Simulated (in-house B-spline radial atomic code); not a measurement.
Es: [Rn] (5f5/2)4 (5f7/2)7 (6g9/2)1 7s1 (an excited or competing configuration)

All numbers are computed (Dirac-Hartree-Fock, average of the jj configuration; Fermi nucleus of rms radius 5.85048 fm) with a B-spline radial code for spherical atoms, not measured.

Screening seen three ways: the hydrogenic charge with the same mean radius, Z_r = [3n² - l(l+1)]/(2<r>), the one with the same energy, Z_e = n√(-2ε), and Slater's rules. Values are occupation-weighted means over j. An effective charge above Z reflects the relativistic contraction of the inner shells.

```csv
shell,electrons,ε (eV),<r> (bohr),Z_r,Z_e,Slater
1s,2,-139470,0.0122,122.94,101.25,98.70
2s,2,-27011,0.0503,119.29,89.11,94.85
2p,6,-22389,0.04777,104.66,81.13,94.85
3s,2,-7071,0.1314,102.76,68.39,87.75
3p,6,-5773,0.1363,91.74,61.80,87.75
3d,10,-4532.1,0.1263,83.12,54.75,77.85
4s,2,-1928.6,0.2837,84.59,47.62,71.25
4p,6,-1493.4,0.3057,75.23,41.91,71.25
4d,10,-1027,0.3189,65.85,34.75,59.85
4f,14,-585.44,0.31,58.07,26.24,48.45
5s,2,-461.86,0.5827,64.36,29.13,41.35
5p,6,-318.83,0.6533,55.87,24.20,41.35
5d,10,-157.44,0.7639,45.16,17.01,27.85
6s,2,-75.284,1.301,41.51,14.11,11.90
6p,6,-38.383,1.62,32.72,10.08,11.90
5f,11,-17.408,1.133,27.79,5.66,17.50
7s,1,-10.713,3.748,19.61,6.21,2.35
6g,1,-0.37796,44,1.00,1.00,-
```

The least bound orbital is 6g9/2 at -0.378 eV, and it is also the most diffuse (<r> = 44 bohr).

For the 1s electron the small component carries 15.1 % of the norm, the zero-frequency Breit interaction raises the level by 663.1 eV, self-energy by 475.5 eV, and vacuum polarisation lowers it by 132.9 eV.

The calculation behind this took 10 s of wall time on one thread (processor not recorded).
